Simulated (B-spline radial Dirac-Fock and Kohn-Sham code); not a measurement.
## Form factor and incoherent scattering function of Ru⁴⁺

System: the Ru⁴⁺ ion, configuration 1s2 2s2 2p6 3s2 3p6 3d10 4s2 4p6 4d4, inside a Watson sphere of charge -4 and radius 2.4 Å (a model of the Madelung potential; inside it an electron's potential energy is raised by 24.0 eV).

These are calculated numbers from a radial atomic solver; the model is relativistic Hartree-Fock (Dirac-Fock) wave functions, averaged over the configuration. f₀ is the Fourier transform of the spherical electron density, S the Waller-Hartree incoherent function, and s = sin θ/λ.

```
s (Å⁻¹)      f₀       S
      0  40.000   0.000
   0.05  39.588   0.428
    0.1  38.415   1.588
   0.15  36.646   3.194
    0.2  34.504   4.954
   0.25  32.210   6.685
    0.3  29.945   8.319
   0.35  27.829   9.853
    0.4  25.928  11.300
   0.45  24.259  12.668
    0.5  22.808  13.954
    0.6  20.440  16.254
    0.7  18.546  18.185
    0.8  16.903  19.811
    0.9  15.387  21.228
      1  13.957  22.506
    1.1  12.617  23.685
    1.2  11.388  24.777
    1.4   9.331  26.727
    1.6   7.831  28.385
    1.8   6.801  29.785
      2   6.102  30.965
    2.5   5.043  33.201
      3   4.243  34.771
    3.5   3.492  35.914
      4   2.836  36.743
      5   1.931  37.784
      6   1.468  38.375
```

f₀ starts at the number of electrons, 40, and has fallen to half at s ≈ 0.62 Å⁻¹. The sum of ⟨r²⟩ over the electrons is 22.65 bohr².
